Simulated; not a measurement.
Ionisation ladder of francium, from Fr LXVII to Fr LXXXVII. Each ion is in the ground configuration listed by NIST, and IE = E(next ion) - E(this ion), with E = 0 for the bare nucleus. All-electron calculation, scalar-relativistic Kohn-Sham, PBE, spin-unpolarised, spherical densities, point nucleus. Program: a radial shooting solver on a logarithmic mesh with Libxc functionals.

| species | configuration | IE, Delta-SCF (eV) | <r> HOMO (bohr) | IE, NIST (eV) | kind | error (eV) |
|---|---|---|---|---|---|---|
| Fr LXVII | [Ar] 3d3 | 7586.6 | 0.137 | 7670 | theory | -83.4 |
| Fr LXVIII | [Ar] 3d2 | 7757.4 | 0.136 | 7850 | theory | -92.6 |
| Fr LXIX | [Ar] 3d1 | 7929.4 | 0.136 | 8020 | theory | -90.6 |
| Fr LXX | [Ar] | 8716.7 | 0.152 | 8500 | theory | +216.7 |
| Fr LXXI | [Ne] 3s2 3p5 | 8871.1 | 0.151 | 8640 | theory | +231.1 |
| Fr LXXII | [Ne] 3s2 3p4 | 9025.9 | 0.150 | 8800 | theory | +225.9 |
| Fr LXXIII | [Ne] 3s2 3p3 | 9180.9 | 0.150 | 8950 | theory | +230.9 |
| Fr LXXIV | [Ne] 3s2 3p2 | 9335.9 | 0.149 | 9890 | theory | -554.1 |
| Fr LXXV | [Ne] 3s2 3p1 | 9490.6 | 0.148 | 10070 | theory | -579.4 |
| Fr LXXVI | [Ne] 3s2 | 10467.6 | 0.148 | 10420 | theory | +47.6 |
| Fr LXXVII | [Ne] 3s1 | 10620.5 | 0.148 | 10590 | theory | +30.5 |
| Fr LXXVIII | [Ne] | 23162 | 0.0561 | 22330 | theory | +832.0 |
| Fr LXXIX | [He] 2s2 2p5 | 23584 | 0.0558 | 22730 | theory | +853.6 |
| Fr LXXX | [He] 2s2 2p4 | 24007 | 0.0555 | 23170 | theory | +837.0 |
| Fr LXXXI | [He] 2s2 2p3 | 24432 | 0.0553 | 23570 | theory | +861.6 |
| Fr LXXXII | [He] 2s2 2p2 | 24857 | 0.0550 | 27060 | theory | -2203.5 |
| Fr LXXXIII | [He] 2s2 2p1 | 25281 | 0.0547 | 27590 | theory | -2309.2 |
| Fr LXXXIV | [He] 2s2 | 28389 | 0.0599 | 28260 | theory | +129.2 |
| Fr LXXXV | [He] 2s1 | 28759 | 0.0597 | 28683.4 | theory | +75.5 |
| Fr LXXXVI | [He] | 114566 | 0.0147 | 113821.9 | theory | +744.1 |
| Fr LXXXVII | 1s1 | 116045 | 0.0146 | 115858 | theory | +187.5 |

Reference values: NIST Atomic Spectra Database (exp. = measured, semi-emp. = semi-empirical, theory = theoretical value adopted there). Errors are taken from the NIST values before rounding. The ionisation energy per charge of the ion left behind rises most, in proportion, at Fr LXXXVI ([He]), from 338.34 to 1332.2 eV. Spin polarisation and multiplet splitting are left out, so open shells lie too high by an amount that depends on their filling. Spin-orbit splitting is averaged out at the scalar-relativistic level. Nuclear size, the Breit interaction and QED, all absent here, shift the 1s and 2s values of heavy ions.

Beside tabulated values, note that spin-unpolarised runs miss the spin-polarisation part of the exchange energy of open shells, and scalar-relativistic runs lack spin-orbit coupling.

Timing: 21 timed runs behind this took 0.03 to 0.09 s of wall time each (median 0.07 s), on one thread (processor not recorded).
